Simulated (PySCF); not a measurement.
Structure from NMR data

An unknown has the formula CH$_{8}$F$_{2}$Si$_{3}$. Its calculated NMR data are:

$^{1}$H NMR (400 MHz, computed): δ 6.73 (m, 1H), 4.00 (m, 1H), 3.65 (d, 6H).

$^{13}$C{$^{1}$H} NMR (computed): δ 129.7 (CH).

PySCF 2.14 calculation with geometry: GFN2-xTB and PBE0/pcSseg-1 with gauge-including orbitals; in vacuum, one averaged value for each set of equivalent atoms, non-relativistic Hamiltonian, single conformer.

Scale: $^{1}$H (31.72 ppm), $^{13}$C (186.93 ppm) against TMS (reference shieldings calculated alike).

Q: Which of these isomers gave the spectra?
A. C[Si@](F)([SiH3])[SiH2]F
B. F[C@@H]([SiH3])[Si@H](F)[SiH3]
C. FC(F)[SiH]([SiH3])[SiH3]
D. F[C@@H]([SiH3])[Si@@H](F)[SiH3]

A: C. 

- Rings plus π bonds: 0.
- Carbon types of the structure: 1 × CH, leaving 7 H on heteroatoms.
- δC 129.7: sp3 CH bonded to 2 F and Si; 2 electronegative neighbours deshield it.
- δH 6.73: hydrogen on an sp3 CH bonded to 2 F and Si; its carbon carries F, which withdraws density.
- δH 4.00: hydrogen on a silicon bonded to C, 2 Si.
- δH 3.65: hydrogen on a silicon bonded to Si.

The others: F[C@@H]([SiH3])[Si@@H](F)[SiH3] would give 4 signals for carbon-bound and other non-exchanging H, not 3; F[C@@H]([SiH3])[Si@H](F)[SiH3] would give 4 signals for carbon-bound and other non-exchanging H, not 3; C[Si@](F)([SiH3])[SiH2]F would give 4 signals for carbon-bound and other non-exchanging H, not 3.

Splittings by $^{19}$F in the carbon and heteronuclear signals aren't shown, as no couplings were computed. Shifts are as computed. Against solution values, carbons near 30 ppm lie about +3 ppm off and those near 130 ppm about +5 ppm. Of 1211 compounds with measured shifts, 218 miss one by over three times the rms of a fit or turn the order of signals round; such compounds aren't used in these exercises. No couplings were computed; multiplicities are counted from neighbouring protons, with m where these are inequivalent, close in shift, in a saturated or five-membered ring or joined by F or P, and br s for small geminal =CH2 splittings.

Cost: 4 timed runs behind this (PBE0/pcSseg-1 NMR shielding; inputs of 14 atoms) took 18 to 36 s of wall time each, on one thread of Arm Neoverse N1 or Arm Neoverse V2. The hosts were shared with other jobs.
